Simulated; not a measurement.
The numbers below are computed, except where a source is named.
Dy II, 65 electrons, occupied as [Kr] 4d10 4f10 5s1.75 5p6 6s1 5d0.25 (fractional occupations, a model configuration).

Code: a radial shooting solver on a logarithmic mesh with Libxc functionals. Model: Dirac Kohn-Sham, BLYP, spin-unpolarised, spherical densities, finite nucleus; open shells fill j = l - 1/2 first; Fermi nuclear charge, rms radius 5.2218 fm.

Energy parts (eV):
| part | energy |
|---|---|
| total | -331091.11 |
| kinetic | 363130.82 |
| electron-nucleus | -815871.68 |
| Hartree | 128863.46 |
| exchange-correlation | -7213.71 |

Orbitals (lengths in bohr, moments of r in powers of bohr; r(max) is where P^2 peaks):
orbital	occ.	eigenvalue (eV)	<r^4>	<r>	r(max)
1s1/2	2	-53604.02	9.918e-07	0.02112	0.01337
2s1/2	2	-8927.751	0.0001553	0.08922	0.07621
2p1/2	2	-8492.487	0.00009552	0.07437	0.05739
2p3/2	4	-7691.984	0.0001278	0.08143	0.06342
3s1/2	2	-1992.282	0.005961	0.2341	0.2157
3p1/2	2	-1802.159	0.005382	0.2238	0.2030
3p3/2	4	-1635.941	0.006690	0.2372	0.2157
3d3/2	4	-1308.694	0.004769	0.2096	0.1708
3d5/2	6	-1272.391	0.005101	0.2138	0.1743
4s1/2	2	-399.5455	0.1467	0.5300	0.4944
4p1/2	2	-324.5406	0.1660	0.5405	0.4976
4p3/2	4	-287.3782	0.2068	0.5711	0.5246
4d3/2	4	-163.7996	0.2935	0.6038	0.5297
4d5/2	6	-157.0740	0.3155	0.6147	0.5385
4f5/2	6	-10.6879	3.540	0.8607	0.5363
4f7/2	4	-9.8076	4.091	0.8801	0.5416
5s1/2	1.75	-55.9667	5.419	1.299	1.157
5p1/2	2	-35.7268	9.454	1.466	1.264
5p3/2	4	-30.9792	12.61	1.572	1.348
5d3/2	0.25	-7.3571	151.1	2.694	1.968
5d5/2	0	-7.0820	169.5	2.776	2.028
6s1/2	1	-9.0714	344.6	3.663	3.193

The highest occupied level is 5d3/2 at -7.357 eV. Summed over all electrons, <r^2> = 55.37 bohr^2, which gives a Langevin (diamagnetic) susceptibility term of -43.9 x 10^-6 cm^3/mol. The electron density at the nucleus is 7.404e+05 e/bohr^3.

Time and hardware: the calculation behind this needed 0.16 s (wall time) on one thread (processor not recorded).
